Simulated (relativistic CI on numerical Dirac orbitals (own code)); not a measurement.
Calculated at this level of theory: Dirac-Coulomb-Breit CI, KLI orbitals optimised for each configuration, QED by a radiative potential, unscaled Slater integrals (own radial code, finite nucleus).

CI space (outside the closed core [Ar] 3d10): 4s2 4p6 4d10 4f3, 4s2 4p6 4d9 4f4, 4s2 4p6 4d10 4f2 5s, 4s2 4p5 4d10 4f4, 4s2 4p6 4d10 4f2 5p, 4s2 4p6 4d10 4f 5s2, 4s2 4p6 4d10 4f 5s 5p, 4s 4p6 4d10 4f4, 4s2 4p6 4d10 4f2 5d, 4s2 4p4 4d10 4f5, 4s2 4p6 4d9 4f3 5s, 4s2 4p6 4d10 4f 5p2, 4s2 4p6 4d10 4f 5s 5d, 4s2 4p6 4d9 4f2 5s2, 4s2 4p6 4d10 4f2 5f, 4s2 4p6 4d9 4f3 5p, 4s2 4p6 4d10 4f 5p 5d, 4s2 4p6 4d10 4f2 5g, 4p6 4d10 4f5, 4s2 4p6 4d10 4f2 6s, 4s2 4p6 4d10 4f 5d2, 4s2 4p6 4d10 4f2 6p, 4s2 4p5 4d10 4f2 5s2, 4s2 4p5 4d10 4f3 5s, 4s2 4p6 4d10 4f2 6d, 4s2 4p6 4d10 4f2 6g, 4s2 4p6 4d10 4f2 7s, 4s 4p6 4d10 4f2 5s2, 4p6 4d10 4f4 5s. Levels of other configurations are missing.

At this charge energies of transitions that change n are usually good to better than 1 %, and those within a shell (Δn = 0) to a few per cent. Terms inside the open d or f shell come out 10 to 20 % too wide with unscaled integrals.

Outline of the computed level scheme of Fr XXXIX. Lowest level of each configuration: 4s2 4p6 4d10 4f3 4I°_9/2 at 0.000 eV; 4s2 4p6 4d9 4f4 6I_9/2 at 267.637 eV.

LS names give the leading component of a level, which can be under half, so a name can repeat, a term be missing and a line seem to break the LS rules.

Time and hardware: the calculation behind this needed 15 s of wall time on one thread (processor not recorded).
